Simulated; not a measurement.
Reactions of `N[SiH2]N[CH2][AlH2]`.

Isolated molecules relaxed with PBE0-D4/def2-TZVP; ΔE leaves out vibrations. CCSD(T)/CBS adds triple-zeta CCSD(T) − MP2 to the extrapolated MP2 energy (def2 sets, frozen cores). This one scheme is used for every species. DFT in def2-TZVPP. B3LYP here is the variant with VWN-RPA as its local correlation; programs differ in this. Elements past krypton have def2 core potentials. For I outer-core shells are correlated without core-valence functions, which leaves a few kJ/mol of doubt a bond. One conformer a species, not always the lowest.

| reaction | PBE-D4 (kJ/mol) | PBE0-D4 (kJ/mol) | B3LYP-D4 (kJ/mol) | ωB97M-V (kJ/mol) |
| --- | --- | --- | --- | --- |
| `N[SiH2]N[CH2][AlH2]` + `C=C=N` → `C=C=[N][AlH2]` + `CN[SiH2]N` | -135 | -139 | -147 | -139 |
| `N[SiH2]N[CH2][AlH2]` + BH₃ → `[BH2][AlH2]` + `CN[SiH2]N` | -1 | 1 | 8 | 11 |
| `N[SiH2]N[CH2][AlH2]` + `NBO` → `OB[NH][AlH2]` + `CN[SiH2]N` | -97 | -100 | -104 | -103 |
| `N[SiH2]N[CH2][AlH2]` + HCl → `[AlH2][CH2]Cl` + `N[SiH2]N` | -23 | -23 | -24 | -25 |
| `N[SiH2]N[CH2][AlH2]` + HI → `[AlH2][I]` + `CN[SiH2]N` | -171 | -178 | -173 | -174 |
| `N[SiH2]N[CH2][AlH2]` + `F[SiH3]` → `F[SiH2][AlH2]` + `CN[SiH2]N` | -20 | -19 | -10 | -3 |
| `N[SiH2]N[CH2][AlH2]` + `CC(N)=S` → `CC(=S)[NH][AlH2]` + `CN[SiH2]N` | -103 | -105 | -111 | -107 |

Task: Give the CCSD(T)/CBS values in the same order. (Estimate.)

Result: the program gave: -142, 7, -107, -26, -181, -9, -114 kJ/mol.

Largest T1 diagnostic: 0.017, for `CC(=S)[NH][AlH2]`.

Wall-clock times of runs on species here (2 to 14 atoms): PBE-D4/def2-TZVPP single point (17 runs), 0.25 to 3 s each; B3LYP-D4/def2-TZVPP single point (17 runs), 0.25 to 6 s each; PBE0-D4/def2-TZVP relaxation (17 runs), 0.65 s to 1.9 min each; PBE0-D4/def2-TZVP vibrational analysis (15 runs), 1.5 s to 1.8 min each. They ran on 2 to 4 threads of various AMD EPYC, Arm Neoverse and Intel Xeon processors (where recorded). Some hosts were shared, so the times are rough. The program was a development build.
